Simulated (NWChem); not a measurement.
```tsv
	SMILES	formula	geometry optimised at
A	F[Si@@H]1COC=N1	C2H4FNOSi	PBE0/def2-SVP
B	[Cl][W]([OH])(=[S])=[S]	WHS2OCl	PBE0/def2-SVP
C	F/C(Br)=C\Cl	C2HBrClF	PBE-D3(BJ)/def2-SVP
D	O[Si](O)(O)F	SiH3O3F	PBE0/def2-SVP
```

Question: Rank by dipole moment, lowest first, as NWChem gives it at N12/def2-SVP; def2 core potentials past Kr. Flexible species stand in one conformer each, which need not be the lowest.

Answer: D (0.42 D), C (1.30 D), A (2.31 D), B (2.73 D)
